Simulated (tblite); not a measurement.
Computed with GFN2-xTB (tblite): harmonic, unscaled wavenumbers at the GFN2-xTB geometry, gas phase. This tight-binding method is rough: wavenumbers can miss measured ones by several per cent, in bad cases by 10 to 20. Modes of hydrogen on silicon can be 10 to 20 % off. One conformer each. Open shells enter through the occupations alone, without spin polarisation, and single modes of such species can be off by tens of per cent. Thermal functions are those of the rigid rotor and harmonic oscillator, without mixing of conformers.

Question: Order these by their ideal-gas entropy at 200 K and 1 bar, highest first (cal/(mol K)).
A. `NC[C]1CCC(=S)C1` [radical]
B. `FC[C@@H](F)C1=CC[C@H]1F`
C. `C1[SiH](COC)CO1`
D. `[C@@H]12[C@](CF)(C(F)F)[C@H]2C1`

Answer: A (86.8), C (85.1), B (83.7), D (81.5).

| SMILES | atoms | mass (u) | symmetry number | modes under 300 cm⁻¹ | ZPE (kcal/mol) | S translation (cal/(mol K)) | S rotation | S vibration | S spin | S | Cp |
| --- | --- | --- | --- | --- | --- | --- | --- | --- | --- | --- | --- |
| NC[C]1CCC(=S)C1 | 18 | 128.05 | 1 | 6 | 91.6 | 38.5 | 28.0 | 19.0 | 1.4 | 86.8 | 25.3 |
| COC[SiH]1COC1 | 17 | 118.05 | 1 | 7 | 83.4 | 38.3 | 27.2 | 19.6 | 0.0 | 85.1 | 25.8 |
| FC[C@@H](F)C1=CC[C@H]1F | 16 | 136.05 | 1 | 6 | 73.3 | 38.7 | 28.2 | 16.9 | 0.0 | 83.7 | 24.8 |
| FC[C@]1(C(F)F)[C@@H]2C[C@@H]21 | 16 | 136.05 | 1 | 5 | 73.3 | 38.7 | 27.8 | 15.0 | 0.0 | 81.5 | 24.1 |

Entropies and Cp are for 200 K and 1 bar.

Run times: 4 timed runs behind this (GFN2-xTB harmonic vibrations; inputs of 16 to 18 atoms) took 0.39 to 1.4 s of wall time each, on one thread of various Arm Neoverse and Intel Xeon processors. The hosts were shared, so the times are rough.
